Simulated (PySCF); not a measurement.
Isomers of C5H13PSSi.

All values: PBE0/pcSseg-1 (PySCF) at GFN2-xTB geometries, gas phase, one conformer each.

Question: Rank by the highest IAO charge on any atom, highest value first.
A. `[SiH3:1][C@@H:2]1[CH2:3][CH2:4][CH2:5][CH2:6][P@@H:7]1=[S:8]` with Si1–C2–C3–C4 -64°, C2–C3–C4–C5 -68°, C3–C4–C5–C6 65°, C4–C5–C6–P7 -56°
B. `[CH3:1][P:2]1(=[S:3])[CH2:4][CH2:5][SiH2:6][CH2:7][CH2:8]1` with C1–P2–C4–C5 177°, P2–C4–C5–Si6 -63°, C4–C5–Si6–C7 52°, C5–Si6–C7–C8 -52°
C. `[SiH3:1][CH2:2][P:3]1[CH2:4][CH2:5][S:6][CH2:7][CH2:8]1` with Si1–C2–P3–C4 -74°, C2–P3–C4–C5 -163°, P3–C4–C5–S6 72°, C4–C5–S6–C7 -63°, C5–S6–C7–C8 62°
D. `[CH3:1][SiH2:2][P:3]1[CH2:4][CH2:5][S:6][CH2:7][CH2:8]1` with C1–Si2–P3–C4 -74°, Si2–P3–C4–C5 -163°, P3–C4–C5–S6 72°, C4–C5–S6–C7 -63°, C5–S6–C7–C8 63°
E. `[CH3:1][C@@H:2]1[C@H:3]([SiH3:4])[CH2:5][P@@:6]1([CH3:7])=[S:8]` with C1–C2–C3–Si4 29°, C2–C3–C5–P6 -21°, C3–C5–P6–C7 127°, C1–C2–P6–C5 101°

Answer: B (+1.085 e), E (+1.055 e), A (+0.964 e), C (+0.601 e), D (+0.574 e).

Question: Rank by dipole moment, lowest first.
A. `[CH3:1][S:2]/[CH:3]=[C:4](\[CH3:5])[CH2:6][SiH2:7][PH2:8]` with C1–S2–C3–C4 -160°, C3–C4–C6–Si7 -89°, C4–C6–Si7–P8 44°, C6–Si7–P8–H -86° and -179°
B. `[CH3:1][SiH2:2][P:3]1[CH2:4][CH2:5][S:6][CH2:7][CH2:8]1` with C1–Si2–P3–C4 -74°, Si2–P3–C4–C5 -163°, P3–C4–C5–S6 72°, C4–C5–S6–C7 -63°, C5–S6–C7–C8 63°
C. `[SiH3:1][C@@H:2]1[CH2:3][CH2:4][CH2:5][CH2:6][P@@H:7]1=[S:8]` with Si1–C2–C3–C4 -64°, C2–C3–C4–C5 -68°, C3–C4–C5–C6 65°, C4–C5–C6–P7 -56°
D. `[CH3:1][P:2]1(=[S:3])[CH2:4][CH2:5][SiH2:6][CH2:7][CH2:8]1` with C1–P2–C4–C5 177°, P2–C4–C5–Si6 -63°, C4–C5–Si6–C7 52°, C5–Si6–C7–C8 -52°
E. `[CH3:1][Si@H:2]1[CH2:3][CH2:4][P@@H:5](=[S:6])[CH2:7][CH2:8]1` with C1–Si2–C3–C4 172°, Si2–C3–C4–P5 -62°, C3–C4–P5–S6 -59°, C4–P5–C7–C8 -70°
F. `[SiH3:1][CH2:2][P:3]1[CH2:4][CH2:5][S:6][CH2:7][CH2:8]1` with Si1–C2–P3–C4 -74°, C2–P3–C4–C5 -163°, P3–C4–C5–S6 72°, C4–C5–S6–C7 -63°, C5–S6–C7–C8 62°

Answer: A (0.83 D), F (1.15 D), B (1.32 D), E (4.06 D), D (4.22 D), C (4.97 D).

All values together:

```csv
SMILES,μ (D),HOMO (eV),LUMO (eV),lowest IAO charge (e),highest IAO charge (e),lowest Hirshfeld charge (e),highest Hirshfeld charge (e)
CS/C=C(\C)C[SiH2]P,0.83,-5.77,0.10,-0.526 (C),+0.577 (Si),-0.155 (C),+0.286 (Si)
CP1(=S)CC[SiH2]CC1,4.22,-6.41,0.69,-0.651 (C),+1.085 (P),-0.323 (S),+0.355 (P)
[SiH3]CP1CCSCC1,1.15,-6.38,0.52,-0.722 (C),+0.601 (Si),-0.203 (C),+0.309 (Si)
[SiH3][C@@H]1CCCC[P@@H]1=S,4.97,-6.46,0.48,-0.609 (S),+0.964 (P),-0.323 (S),+0.309 (P)
C[SiH2]P1CCSCC1,1.32,-6.40,0.27,-0.708 (C),+0.574 (Si),-0.211 (C),+0.286 (Si)
C[C@@H]1[C@H]([SiH3])C[P@@]1(C)=S,4.37,-6.38,0.42,-0.652 (C),+1.055 (P),-0.338 (S),+0.345 (P)
C[Si@H]1CC[P@@H](=S)CC1,4.06,-6.51,0.51,-0.718 (C),+0.953 (P),-0.318 (S),+0.370 (Si)
```

Conformers: `[CH3:1][S:2]/[CH:3]=[C:4](\[CH3:5])[CH2:6][SiH2:7][PH2:8]` with C1–S2–C3–C4 -160°, C3–C4–C6–Si7 -89°, C4–C6–Si7–P8 44°, C6–Si7–P8–H -86° and -179°; `[CH3:1][P:2]1(=[S:3])[CH2:4][CH2:5][SiH2:6][CH2:7][CH2:8]1` with C1–P2–C4–C5 177°, P2–C4–C5–Si6 -63°, C4–C5–Si6–C7 52°, C5–Si6–C7–C8 -52°; `[SiH3:1][CH2:2][P:3]1[CH2:4][CH2:5][S:6][CH2:7][CH2:8]1` with Si1–C2–P3–C4 -74°, C2–P3–C4–C5 -163°, P3–C4–C5–S6 72°, C4–C5–S6–C7 -63°, C5–S6–C7–C8 62°; `[SiH3:1][C@@H:2]1[CH2:3][CH2:4][CH2:5][CH2:6][P@@H:7]1=[S:8]` with Si1–C2–C3–C4 -64°, C2–C3–C4–C5 -68°, C3–C4–C5–C6 65°, C4–C5–C6–P7 -56°; `[CH3:1][SiH2:2][P:3]1[CH2:4][CH2:5][S:6][CH2:7][CH2:8]1` with C1–Si2–P3–C4 -74°, Si2–P3–C4–C5 -163°, P3–C4–C5–S6 72°, C4–C5–S6–C7 -63°, C5–S6–C7–C8 63°; `[CH3:1][C@@H:2]1[C@H:3]([SiH3:4])[CH2:5][P@@:6]1([CH3:7])=[S:8]` with C1–C2–C3–Si4 29°, C2–C3–C5–P6 -21°, C3–C5–P6–C7 127°, C1–C2–P6–C5 101°; `[CH3:1][Si@H:2]1[CH2:3][CH2:4][P@@H:5](=[S:6])[CH2:7][CH2:8]1` with C1–Si2–C3–C4 172°, Si2–C3–C4–P5 -62°, C3–C4–P5–S6 -59°, C4–P5–C7–C8 -70°.

Run times: 7 timed runs behind this (PBE0/pcSseg-1 NMR shielding; inputs of 21 atoms) took 1.8 to 2.8 min of wall time each (median 2.2 min), on one thread of Intel Xeon at 2.5 GHz (where recorded). Some hosts were shared, so the times are rough.
